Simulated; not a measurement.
Basis sets compared for SiMe4 (C4H12Si). Charge 0, multiplicity 1. Geometry r2SCAN-D4/def2-SVP. The program on 4 threads of Arm Neoverse V2 on a shared host; times are rough, and most runs start from earlier orbitals.

Cartesian coordinates in Å:
```
C -0.3352 -0.9012 -1.6215
C 1.8607 0.1566 0.2588
C -0.7533 -0.9739 1.4275
C -0.7723 1.7185 -0.0648
Si 0.0000 0.0000 0.0000
H 0.0902 -0.3549 -2.4799
H -1.4172 -1.0132 -1.8025
H 0.1073 -1.9113 -1.6185
H 2.0925 0.6810 1.2009
H 2.3341 0.7222 -0.5611
H 2.3449 -0.8333 0.3020
H -0.5733 -0.4740 2.3939
H -0.3239 -1.9876 1.4930
H -1.8442 -1.0825 1.3080
H -1.8633 1.6631 -0.2159
H -0.3526 2.3165 -0.8910
H -0.5945 2.2742 0.8710
```

Binding counts from free atoms (C triplet, Si triplet, H doublet) in the same basis, without a counterpoise term.

| level | functions | energy (Eh) | HOMO (eV) | LUMO (eV) | binding per atom (eV) | wall time |
| --- | --- | --- | --- | --- | --- | --- |
| HF/STO-3G | 41 | -442.2937 | -10.00 | 14.00 | 3.90 | 0.15 s |
| PBE-D4/def2-SVP | 134 | -448.5959 | -6.93 | 0.65 | 3.97 | 1.1 s |
| PBE0-D4/def2-SVP | 134 | -448.6679 | -8.29 | 1.45 | 3.95 | 1.3 s |

(1) Estimate the rows for HF/def2-TZVP, PBE-D4/def2-TZVP (with forces), PBE0-D4/def2-TZVP.

## Answers

(1) 
```
                         level  functions  energy (Eh)  HOMO (eV)  LUMO (eV)  binding per atom (eV)  wall time
                  HF/def2-TZVP        233    -447.5036     -11.52       3.24                   3.02      1.2 s
PBE-D4/def2-TZVP (with forces)        233    -448.8784      -7.01       0.08                   3.96      2.4 s
             PBE0-D4/def2-TZVP        233    -448.9429      -8.32       0.84                   3.94      2.9 s
```
